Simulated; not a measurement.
CH₆Cl₂Si₂ (`Cl[SiH2]C[SiH2]Cl`). Total charge 0; spin multiplicity 1. The structure was optimised at the PBE0-D4/def2-TZVP level. It is one conformer, not always the lowest.

```xyz
11

Cl   -0.629   -0.533    3.231
Si   -0.008    0.454    1.536
C    -0.253   -0.636    0.048
Si    0.240    0.123   -1.578
Cl   -0.097   -1.218   -3.103
H     1.423    0.794    1.715
H    -0.811    1.695    1.422
H     0.324   -1.557    0.192
H    -1.310   -0.917   -0.007
H     1.683    0.461   -1.592
H    -0.564    1.335   -1.863
```

Task: What is the dipole moment at PBE/def2-TZVPP? (Best estimate.)

Result: the program gave: 0.50 D, with components (0.20, 0.46, -0.03) D in this frame, pointing from negative to positive charge.

Task: And with r2SCAN, B3LYP, ωB97M-V? (Estimate.)

Result: Computed: r2SCAN 0.56 D, B3LYP 0.63 D, ωB97M-V 0.60 D.

Task: Give the Mulliken charges with PBE, r2SCAN, B3LYP in def2-TZVPP. (Best estimate.)

Result: The calculation gave: 
| atom | PBE | r2SCAN | B3LYP |
| --- | --- | --- | --- |
| Cl1 | -0.22 | -0.26 | -0.25 |
| Si2 | 0.35 | 0.45 | 0.42 |
| C3 | -0.28 | -0.31 | -0.32 |
| Si4 | 0.35 | 0.45 | 0.42 |
| Cl5 | -0.22 | -0.26 | -0.25 |
| H6 | -0.05 | -0.07 | -0.06 |
| H7 | -0.05 | -0.07 | -0.06 |
| H8 | 0.12 | 0.10 | 0.11 |
| H9 | 0.12 | 0.10 | 0.11 |
| H10 | -0.05 | -0.07 | -0.06 |
| H11 | -0.05 | -0.07 | -0.06 |

B3LYP here is the variant with VWN-RPA as its local correlation; programs differ in this.

Wall times of runs on this molecule (11 atoms): PBE0-D4/def2-TZVPP single point, 13 s on 2 threads; PBE0-D4/def2-TZVP relaxation, 13 s on one NVIDIA H100 GPU, with 2 threads; B97M-V/def2-TZVPP single point, 21 s on 2 threads; wB97M-V/def2-TZVPP single point, 30 s on 2 threads; PBE0-D4/def2-TZVP vibrational analysis, 90 s on one NVIDIA H100 GPU, with 2 threads. The processor wasn't recorded. Some GPUs were shared, so the times are rough. The program was a development build.
